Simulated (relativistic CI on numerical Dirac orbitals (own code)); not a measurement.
# Line list: Electric-dipole lines, Xe33+

Computed by Dirac-Coulomb-Breit CI, orbitals from a KLI potential per configuration, model QED, unscaled Slater integrals (own radial code, finite nucleus).

Configurations in the expansion (outside the closed core [Ne]): 3s2 3p6 3d3, 3s2 3p5 3d4, 3s 3p6 3d4, 3s2 3p6 3d2 4s, 3s2 3p6 3d2 4p, 3s2 3p6 3d2 4d, 3s2 3p5 3d3 4s, 3s2 3p6 3d2 4f, 3s2 3p5 3d3 4p, 3s 3p6 3d3 4s, 3p6 3d4 4p, 3s 3p6 3d3 4p, 3s2 3p6 3d 4s 4p, 3s2 3p6 3d2 5s, 3s2 3p6 3d2 5p, 3s2 3p6 3d2 5d, 3s2 3p6 3d 4p 4d, 3s2 3p6 3d2 5f, 3s2 3p6 3d2 5g, 3s2 3p6 3d2 6s, 3s 3p6 3d2 4s 4p, 3p6 3d5, 3p5 3d6, 3p5 3d5 4s, 3p6 3d4 4s, 3p5 3d4 4s2, 3s2 3p6 3d 4s2, 3s2 3p6 4s2 4p, 3s2 3p6 4s2 4d, 3s2 3p6 3d 4p2, 3s2 3p6 4s 4p2, 3s2 3p6 4p3, 3s2 3p6 4p2 4d, 3s2 3p5 3d 4s 4p2, 3s2 3p6 3d 4s 4d, 3s2 3p6 4s 4p 4d, 3s2 3p6 4s 4d2, 3s2 3p5 3d 4s2 4d, 3s2 3p6 3d 4d2, 3s2 3p6 4p 4d2, 3s2 3p6 4d3, 3s2 3p5 3d 4s 4d2, 3s 3p6 3d2 4s2, 3s 3p6 3d 4s2 4p, 3s 3p6 3d 4s2 4d. Double excitations out of closed p, d and f shells are left out; levels of such configurations are missing from the list, as are those of other unlisted configurations, and high levels can miss mixing partners. These lack a partner that the ground configuration has and come out too high: 3s2 3p5 3d3 4p.

```
λ vac (Å)                     Lower                       Upper   A (s⁻¹)  log gf  S velocity/length
   40.255    3s2 3p6 3d3 4F_5/2 [2]   3s2 3p5 3d4 4D°_3/2 [163]  6.12e+11   -0.23               0.68
   40.410    3s2 3p6 3d3 4F_7/2 [3]   3s2 3p5 3d4 4D°_5/2 [169]  6.57e+11   -0.02               0.68
   40.783    3s2 3p6 3d3 2G_9/2 [5]   3s2 3p5 3d4 4D°_7/2 [168]  1.26e+12    0.40               0.67
   41.122   3s2 3p6 3d3 2F_7/2 [15]   3s2 3p5 3d4 2D°_5/2 [194]  9.69e+11    0.17               0.68
   41.222    3s2 3p6 3d3 4F_9/2 [9]   3s2 3p5 3d4 2G°_7/2 [179]  1.32e+12    0.43               0.67
   41.294  3s2 3p6 3d3 2H_11/2 [12]   3s2 3p5 3d4 2G°_9/2 [186]  1.14e+12    0.46               0.67
   41.784   3s2 3p6 3d3 2G_9/2 [16]   3s2 3p5 3d4 2F°_7/2 [192]  1.62e+12    0.53               0.67
   41.975    3s2 3p6 3d3 4F_3/2 [1]   3s2 3p5 3d4 4D°_1/2 [141]  1.25e+12   -0.18               0.67
   42.306  3s2 3p6 3d3 2H_11/2 [12]  3s2 3p5 3d4 2H°_11/2 [177]  5.48e+11    0.25               0.67
   42.624   3s2 3p6 3d3 2F_7/2 [15]   3s2 3p5 3d4 2F°_7/2 [183]  8.57e+11    0.27               0.67
   42.719  3s2 3p6 3d3 2H_11/2 [12]  3s2 3p5 3d4 2H°_11/2 [175]  8.66e+11    0.45               0.68
   42.779   3s2 3p6 3d3 2G_9/2 [16]   3s2 3p5 3d4 2G°_9/2 [185]  6.94e+11    0.28               0.68
   43.773    3s2 3p6 3d3 4F_5/2 [2]   3s2 3p5 3d4 4D°_3/2 [138]  7.18e+11   -0.08               0.66
   44.200    3s2 3p6 3d3 2G_9/2 [5]   3s2 3p5 3d4 2H°_9/2 [145]  4.75e+11    0.14               0.66
   44.836    3s2 3p6 3d3 2G_9/2 [5]   3s2 3p5 3d4 2G°_9/2 [140]  3.19e+11   -0.02               0.66
   44.865    3s2 3p6 3d3 4F_7/2 [3]   3s2 3p5 3d4 4F°_5/2 [137]  3.86e+11   -0.16               0.65
   45.016    3s2 3p6 3d3 4F_7/2 [3]   3s2 3p5 3d4 4F°_7/2 [136]  4.13e+11    0.00               0.66
   54.170    3s2 3p6 3d3 4F_7/2 [3]    3s2 3p5 3d4 4G°_7/2 [88]  2.35e+11   -0.08               0.61
   54.302    3s2 3p6 3d3 2G_9/2 [5]    3s2 3p5 3d4 2G°_9/2 [90]  2.22e+11   -0.01               0.61
   54.368    3s2 3p6 3d3 4F_3/2 [1]    3s2 3p5 3d4 4G°_5/2 [58]  3.83e+11    0.01               0.62
```

Terms are leading LS components. Brackets give the number of a level in order of energy, since labels repeat. The list gives strong lines, with weight on those to low levels, among the lowest 400 of 4747 levels, so that lines to higher ones, which can be the strongest, are missing. Levels whose partners in the same complex of configurations lie outside the list can be far off, and so can their lines. Rates are taken at the computed energies, electric ones in the length gauge. A velocity-to-length ratio far from 1 marks an uncertain rate.

At this charge energies of transitions that change n are usually good to better than 1 %, and those within a shell (Δn = 0) to a few per cent. Terms inside the open d or f shell come out 10 to 20 % too wide with unscaled integrals.

LS names give the leading component of a level, which can be under half, so a name can repeat, a term be missing and a line seem to break the LS rules.

The calculation behind this needed 4 s (wall time) on one thread of Intel Xeon 6975P-C (Granite Rapids). The host was shared, so the time is rough.
